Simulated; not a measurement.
`[SiH3]B[CH2][InH2]` + `COCF` → `FCOB[SiH3]` + `C[CH2][InH2]`  (formal exchange of groups at a B–C bond)

Computed with an electronic-structure code on PBE0-D4/def2-TZVP structures; ΔE is electronic, products minus reactants. CCSD(T)/CBS adds triple-zeta CCSD(T) − MP2 to the extrapolated MP2 energy (def2 sets, frozen cores). Functionals use def2-TZVPP. B3LYP here is the variant with VWN-RPA as its local correlation; programs differ in this. Elements past krypton have def2 core potentials. For In outer-core shells are correlated without core-valence functions, which leaves a few kJ/mol of doubt a bond. Each species was taken in one conformer, which may not be the lowest.

`[SiH3]B[CH2][InH2]`:

Cartesian coordinates in Å:
```
Si 0.005 1.205 1.187
B -0.994 0.511 -0.426
C -0.172 0.088 -1.585
In 0.462 -1.562 -0.065
H 0.909 0.026 1.598
H 0.998 2.286 0.939
H -0.755 1.496 2.430
H -2.156 0.229 -0.340
H 0.836 0.460 -1.769
H -0.614 -0.371 -2.469
H -0.638 -2.489 0.862
H 2.119 -1.879 -0.363
```

`COCF`:

Cartesian coordinates in Å:
```
C -0.220 -0.863 -0.765
O -0.799 0.178 -0.003
C 0.085 0.838 0.796
F 0.963 1.605 0.050
H 0.308 -1.573 -0.116
H -1.035 -1.377 -1.271
H 0.478 -0.469 -1.508
H 0.706 0.147 1.384
H -0.486 1.514 1.434
```

`FCOB[SiH3]`:

Cartesian coordinates in Å:
```
F 1.260 1.634 -0.445
C 0.406 1.570 0.619
O 0.622 0.388 1.319
B 0.278 -0.820 0.808
Si -0.623 -1.162 -0.983
H -0.616 1.620 0.230
H 0.628 2.401 1.289
H 0.567 -1.748 1.511
H 0.391 -1.754 -1.902
H -1.708 -2.166 -0.799
H -1.206 0.037 -1.647
```

`C[CH2][InH2]`:

Z-matrix (Å, degrees):
```
C
C 1 1.522
H 1 1.093 2 111.9
H 1 1.096 2 111.8 3 120.2
H 1 1.093 2 111.9 3 -119.7
In 2 2.165 1 115.5 3 59.9
H 2 1.095 1 111.0 3 -178.5
H 2 1.095 1 111.0 3 -61.7
H 6 1.734 2 119.9 1 0.1
H 6 1.732 2 120.8 1 -180.0
```

| level | ΔE (kJ/mol) | difference from CCSD(T)/CBS |
| --- | --- | --- |
| r2SCANh-D4 | -76.2 | 0.0 |
| PBE | -75.0 | 1.2 |
| r2SCAN | -75.1 | 1.1 |
| PBE0 | -79.4 | -3.2 |
| B3LYP | -95.2 | -19.0 |
| BHLYP | -100.9 | -24.7 |
| HF/def2-SVP | -127.9 | -51.7 |
| CCSD(T)/def2-TZVPP | -82.2 | -6.0 |
| MP2/def2-QZVPP | -76.0 | 0.2 |
| HF/CBS(def2) | -119.8 | -43.6 |
| CCSD(T)/CBS | -76.2 | 0 |

Question: What do rigid-rotor, harmonic-oscillator terms from PBE0-D4/def2-TZVP frequencies (298.15 K, 1 bar) make of the CCSD(T)/CBS value? (Estimate.)

Answer: Computed: ΔZPE = -1.2 kJ/mol, ΔH = -76.0 kJ/mol, ΔS = 27 J/(mol·K), ΔG = -84.0 kJ/mol. Modes under 50 cm⁻¹ make the entropy rough.

Largest T1 diagnostic among the species: 0.014.

From r2SCAN to r2SCAN0 (25 % exact exchange), in def2-TZVPP and without D4, ΔE moves by −4.4 kJ/mol. At CCSD(T), def2-SVP lies −23.2 kJ/mol from the extrapolated value and def2-TZVPP −6.0 kJ/mol.

CCSD(T)/CBS has its own doubt, a few kJ/mol and more with outer-core shells, so smaller differences from it don't rank the levels.

Wall times of runs on species here (9 to 12 atoms): PBE0-D4/def2-TZVPP single point (4 runs), 1.4 to 4.1 s each; r2SCANh-D4/def2-TZVPP single point (4 runs), 2.6 to 6.5 s each; CCSD(T)/def2-SVP single point (4 runs), 1.8 to 8.5 s each; PBE0-D4/def2-TZVP relaxation (4 runs), 11 to 64 s each; CCSD(T)/def2-TZVPP single point (4 runs), 43 s to 2.8 min each; PBE0-D4/def2-TZVP vibrational analysis (4 runs), 52 s to 4.7 min each. They ran on 4 threads of various AMD EPYC, Arm Neoverse and Intel Xeon processors (where recorded). Some hosts were shared, and the program was a development build.
